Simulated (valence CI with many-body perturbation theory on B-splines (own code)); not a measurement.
Values are calculated unless marked as measured or tabulated.
# Db92+: what each term of the Hamiltonian does

Level of theory: configuration interaction combined with many-body perturbation theory (CI+MBPT): three valence electrons over a frozen Dirac-Fock core [Ne], a basis of 11 s, 11 p, 9 d, 7 f, 5 g, 2 h, 1 i functions for each j, with the one-electron correlation potential Σ1 (screened to all orders), the two-electron term Σ2, the three-electron term Σ3, Breit, model QED; selected single and double excitations, second order for the rest (own B-spline code, finite nucleus).

No measured spectrum was set against this ion. As an estimate, large intervals hold to a few tenths of a per cent, small ones and those within an open d or f shell to about a per cent.

Each rung adds one term. CI alone is the Dirac-Coulomb CI over the frozen core; QED comes last and gives the full result, which names the levels. Energies are above (3s^2 3p1/2) J=1/2 on the same rung, in Ry.

Levels are named by their leading jj configuration (3d3/2^4 stands for four electrons in 3d with j = 3/2), which in mixed levels can hold well under half, so a name can repeat and another be missing. Letters in brackets count levels of one name in rising energy.

```csv
Level,CI alone,Σ1,Σ2,Σ3,Breit,QED,Full
(3s 3p1/2^2) J=1/2,22.30,-0.033,-0.012,+0.002,+1.249,-1.151,22.36
(3s^2 3p3/2) J=3/2,156.65,+0.043,+0.020,0.000,-1.701,-0.007,155.00
(3s 3p1/2 3p3/2) J=3/2 [a],175.10,+0.011,+0.037,+0.003,-0.535,-1.127,173.48
(3s 3p1/2 3p3/2) J=5/2,177.51,+0.011,+0.019,+0.002,-0.715,-1.143,175.68
(3s 3p1/2 3p3/2) J=3/2 [b],179.10,+0.012,+0.009,+0.001,-1.014,-0.850,177.26
(3s 3p1/2 3p3/2) J=1/2,180.85,+0.011,-0.022,0.000,-0.509,-1.147,179.19
(3s^2 3d3/2) J=3/2,184.90,+0.013,-0.048,-0.005,-1.329,-0.674,182.86
(3s 3p1/2 3d3/2) J=3/2 [a],199.43,-0.018,+0.021,0.000,-0.479,-1.540,197.41
(3s 3p1/2 3d3/2) J=5/2,202.06,-0.018,+0.002,-0.002,-0.754,-1.497,199.79
(3p1/2^2 3p3/2) J=3/2,201.92,-0.020,-0.014,+0.001,+0.175,-1.967,200.09
(3s 3p1/2 3d3/2) J=1/2,205.31,-0.018,-0.039,-0.004,-0.508,-1.497,203.24
(3s 3p1/2 3d3/2) J=3/2 [b],207.04,-0.019,-0.055,-0.005,-0.190,-1.764,205.01
(3s^2 3d5/2) J=5/2,213.59,+0.043,-0.016,-0.005,-2.346,-0.295,210.97
(3p1/2^2 3d3/2) J=3/2,226.27,-0.050,-0.032,-0.002,+0.692,-2.634,224.24
(3s 3p1/2 3d5/2) J=5/2 [a],232.44,+0.011,-0.003,-0.005,-1.132,-1.431,229.88
(3s 3p1/2 3d5/2) J=7/2,234.57,+0.011,-0.017,-0.004,-1.385,-1.431,231.74
(3s 3p1/2 3d5/2) J=5/2 [b],235.65,+0.011,-0.016,-0.009,-1.244,-1.433,232.96
(3s 3p1/2 3d5/2) J=3/2,235.80,+0.010,-0.028,-0.005,-1.087,-1.441,233.25
(3p1/2^2 3d5/2) J=5/2,258.94,-0.022,-0.051,-0.005,+0.050,-2.572,256.34
```

The middle columns are the shifts that each term adds.

Task: How does the ionisation energy move along the ladder, and which term matters most?

Result: CI alone 16444, + Σ1 16446, + Σ2 16446, + Σ3 16446, + Breit 16406, + QED 16402 eV. The largest step is Breit, -40 eV. NIST lists 16400 ± 400 eV (theoretical).

Timing: the run behind this needed 76 s of wall time on one thread of Arm Neoverse V2. The host was shared with other jobs, which can slow a run.
